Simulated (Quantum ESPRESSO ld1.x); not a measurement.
Input (ld1.x (Quantum ESPRESSO 7.5)):

```
 &input
    zed=89.0,
    iswitch=1,
    rel=2,
    dft='REVPBE',
    config='[Rn] 7s1',
    rel_dist='average',
    verbosity='high',
    lsmall=.true.,
    prefix='ld1',
    max_out_wfc=37,
    file_charge='ld1.rho',
 /
```

It prints (banner and zero overlaps left out):

```
     Program LD1 v.7.5 starts

     --------------------------- All-electron run ----------------------------

     dirac relativistic calculation

     atomic number is 89.00
     dft =REVPBE   lsd =0 sic =0 latt =0  beta=0.20 tr2=1.0E-14
     Exchange-correlation= REVPBE
                           (   1   4   4   4   0   0   0)
     mesh =2137 r(mesh) =  99.42103 a.u. xmin = -8.00 dx = 0.00800
     1 Ry =  13.60569312 eV, c = 137.03599908

     n l j   nl                  e(Ry)          e(Ha)          e(eV)
     Spin orbit split results
     1 0 0.5 1S 1( 2.00)   -7857.561200982   -3928.780600491-106907.5663957
     2 0 0.5 2S 1( 2.00)   -1449.804418982    -724.902209491 -19725.5940130
     2 1 0.5 2P 1( 2.00)   -1396.108240692    -698.054120346 -18995.0202893
     2 1 1.5 2P 1( 4.00)   -1157.143899852    -578.571949926 -15743.7448005
     3 0 0.5 3S 1( 2.00)    -362.221435789    -181.110717895  -4928.2736979
     3 1 0.5 3P 1( 2.00)    -337.933008740    -168.966504370  -4597.8128131
     3 1 1.5 3P 1( 4.00)    -283.363356763    -141.681678381  -3855.3548744
     4 0 0.5 4S 1( 2.00)     -90.764409443     -45.382204721  -1234.9127014
     4 1 0.5 4P 1( 2.00)     -79.952606517     -39.976303259  -1087.8106287
     4 1 1.5 4P 1( 4.00)     -65.975427209     -32.987713604   -897.6414163
     3 2 1.5 3D 1( 4.00)    -244.606929796    -122.303464898  -3328.0468226
     3 2 2.5 3D 1( 6.00)    -233.355788325    -116.677894162  -3174.9672444
     5 0 0.5 5S 1( 2.00)     -20.259654342     -10.129827171   -275.6466398
     5 1 0.5 5P 1( 2.00)     -16.198138190      -8.099069095   -220.3868974
     5 1 1.5 5P 1( 4.00)     -13.065702843      -6.532851422   -177.7679433
     4 2 1.5 4D 1( 4.00)     -48.667920544     -24.333960272   -662.1607919
     4 2 2.5 4D 1( 6.00)     -46.078182952     -23.039091476   -626.9256169
     6 0 0.5 6S 1( 2.00)      -3.987883130      -1.993941565    -54.2579141
     5 2 1.5 5D 1( 4.00)      -7.161081151      -3.580540575    -97.4314726
     5 2 2.5 5D 1( 6.00)      -6.707527029      -3.353763514    -91.2605544
     4 3 2.5 4F 1( 6.00)     -23.401265546     -11.700632773   -318.3904377
     4 3 3.5 4F 1( 8.00)     -22.749011329     -11.374505664   -309.5160670
     6 1 0.5 6P 1( 2.00)      -2.855047681      -1.427523841    -38.8449026
     6 1 1.5 6P 1( 4.00)      -2.347486389      -1.173743194    -31.9391794
     7 0 0.5 7S 1( 1.00)      -1.066263001      -0.533131501    -14.5072472
     Averaged results
     1 0     1S 1( 2.00)   -7857.561200982   -3928.780600491-106907.5663957
     2 0     2S 1( 2.00)   -1449.804418982    -724.902209491 -19725.5940130
     2 1     2P 1( 6.00)   -1236.798680132    -618.399340066 -16827.5032968
     3 0     3S 1( 2.00)    -362.221435789    -181.110717895  -4928.2736979
     3 1     3P 1( 6.00)    -301.553240755    -150.776620378  -4102.8408540
     4 0     4S 1( 2.00)     -90.764409443     -45.382204721  -1234.9127014
     4 1     4P 1( 6.00)     -70.634486978     -35.317243489   -961.0311537
     3 2     3D 1(10.00)    -237.856244913    -118.928122457  -3236.1990757
     5 0     5S 1( 2.00)     -20.259654342     -10.129827171   -275.6466398
     5 1     5P 1( 6.00)     -14.109847959      -7.054923979   -191.9742613
     4 2     4D 1(10.00)     -47.114077989     -23.557038994   -641.0196869
     6 0     6S 1( 2.00)      -3.987883130      -1.993941565    -54.2579141
     5 2     5D 1(10.00)      -6.888948678      -3.444474339    -93.7289216
     4 3     4F 1(14.00)     -23.028548850     -11.514274425   -313.3193687
     6 1     6P 1( 6.00)      -2.516673486      -1.258336743    -34.2410871
     7 0     7S 1( 1.00)      -1.066263001      -0.533131501    -14.5072472

     final scf error:  6.5E-15 reached in  29 iterations

     Etot =  -51571.897838 Ry,  -25785.948919 Ha, -701671.415752 eV

     Ekin =   62208.188020 Ry,   31104.094010 Ha,  846385.515934 eV
     Encl = -132163.090336 Ry,  -66081.545168 Ha,-1798170.449300 eV
     Eh   =   19284.324818 Ry,    9642.162409 Ha,  262376.605554 eV
     Exc  =    -901.320339 Ry,    -450.660170 Ha,  -12263.087940 eV

     normalization and overlap integrals

     s(1S/1S) =  1.000000  <r> =   0.0143  <r2> =    0.0003  r(max) =   0.0086
     LC norm =  0.88183283 + SC norm =  0.11816717 =  1.00000000
     s(2S/2S) =  1.000000  <r> =   0.0594  <r2> =    0.0042  r(max) =   0.0510
     LC norm =  0.97234350 + SC norm =  0.02765650 =  1.00000000
     s(2P/2P) =  1.000000  <r> =   0.0483  <r2> =    0.0030  r(max) =   0.0373
     LC norm =  0.97224663 + SC norm =  0.02775337 =  1.00000000
     s(2P/2P) =  1.000000  <r> =   0.0581  <r2> =    0.0041  r(max) =   0.0452
     LC norm =  0.97624048 + SC norm =  0.02375952 =  1.00000000
     s(3S/3S) =  1.000000  <r> =   0.1545  <r2> =    0.0275  r(max) =   0.1442
     LC norm =  0.99055976 + SC norm =  0.00944024 =  1.00000000
     s(3P/3P) =  1.000000  <r> =   0.1455  <r2> =    0.0248  r(max) =   0.1331
     LC norm =  0.99061494 + SC norm =  0.00938506 =  1.00000000
     s(3P/3P) =  1.000000  <r> =   0.1632  <r2> =    0.0310  r(max) =   0.1501
     LC norm =  0.99178499 + SC norm =  0.00821501 =  1.00000000
     s(4S/4S) =  1.000000  <r> =   0.3374  <r2> =    0.1287  r(max) =   0.3209
     LC norm =  0.99662636 + SC norm =  0.00337364 =  1.00000000
     s(4P/4P) =  1.000000  <r> =   0.3365  <r2> =    0.1290  r(max) =   0.3183
     LC norm =  0.99672873 + SC norm =  0.00327127 =  1.00000000
     s(4P/4P) =  1.000000  <r> =   0.3723  <r2> =    0.1575  r(max) =   0.3504
     LC norm =  0.99717885 + SC norm =  0.00282115 =  1.00000000
     s(3D/3D) =  1.000000  <r> =   0.1410  <r2> =    0.0233  r(max) =   0.1162
     LC norm =  0.99189459 + SC norm =  0.00810541 =  1.00000000
     s(3D/3D) =  1.000000  <r> =   0.1463  <r2> =    0.0250  r(max) =   0.1209
     LC norm =  0.99219342 + SC norm =  0.00780658 =  1.00000000
     s(5S/5S) =  1.000000  <r> =   0.7148  <r2> =    0.5712  r(max) =   0.6753
     LC norm =  0.99896412 + SC norm =  0.00103588 =  1.00000000
     s(5P/5P) =  1.000000  <r> =   0.7480  <r2> =    0.6285  r(max) =   0.6972
     LC norm =  0.99905594 + SC norm =  0.00094406 =  1.00000000
     s(5P/5P) =  1.000000  <r> =   0.8280  <r2> =    0.7696  r(max) =   0.7675
     LC norm =  0.99920419 + SC norm =  0.00079581 =  1.00000000
     s(4D/4D) =  1.000000  <r> =   0.3710  <r2> =    0.1587  r(max) =   0.3394
     LC norm =  0.99738657 + SC norm =  0.00261343 =  1.00000000
     s(4D/4D) =  1.000000  <r> =   0.3819  <r2> =    0.1680  r(max) =   0.3504
     LC norm =  0.99749781 + SC norm =  0.00250219 =  1.00000000
     s(6S/6S) =  1.000000  <r> =   1.5962  <r2> =    2.8426  r(max) =   1.4672
     LC norm =  0.99975609 + SC norm =  0.00024391 =  1.00000000
     s(5D/5D) =  1.000000  <r> =   0.9447  <r2> =    1.0149  r(max) =   0.8448
     LC norm =  0.99938933 + SC norm =  0.00061067 =  1.00000000
     s(5D/5D) =  1.000000  <r> =   0.9741  <r2> =    1.0794  r(max) =   0.8653
     LC norm =  0.99942156 + SC norm =  0.00057844 =  1.00000000
     s(4F/4F) =  1.000000  <r> =   0.3761  <r2> =    0.1665  r(max) =   0.3010
     LC norm =  0.99784311 + SC norm =  0.00215689 =  1.00000000
     s(4F/4F) =  1.000000  <r> =   0.3817  <r2> =    0.1714  r(max) =   0.3034
     LC norm =  0.99788855 + SC norm =  0.00211145 =  1.00000000
     s(6P/6P) =  1.000000  <r> =   1.7893  <r2> =    3.5887  r(max) =   1.6150
     LC norm =  0.99980680 + SC norm =  0.00019320 =  1.00000000
     s(6P/6P) =  1.000000  <r> =   2.0056  <r2> =    4.5082  r(max) =   1.7921
     LC norm =  0.99984525 + SC norm =  0.00015475 =  1.00000000
     s(7S/7S) =  1.000000  <r> =   3.7187  <r2> =   15.3853  r(max) =   3.3986
     LC norm =  0.99995030 + SC norm =  0.00004970 =  1.00000000

     LC charge = 86.31356247 + SC charge =  0.68643753 = 87.00000000

     ------------------------ End of All-electron run ------------------------
```

Run on one thread of a shared host, so times are rough (Intel(R) Xeon(R) Processor @ 2.60GHz): 0.67 s of CPU time, 1.6 s wall, 29 iterations on 2137 mesh points.
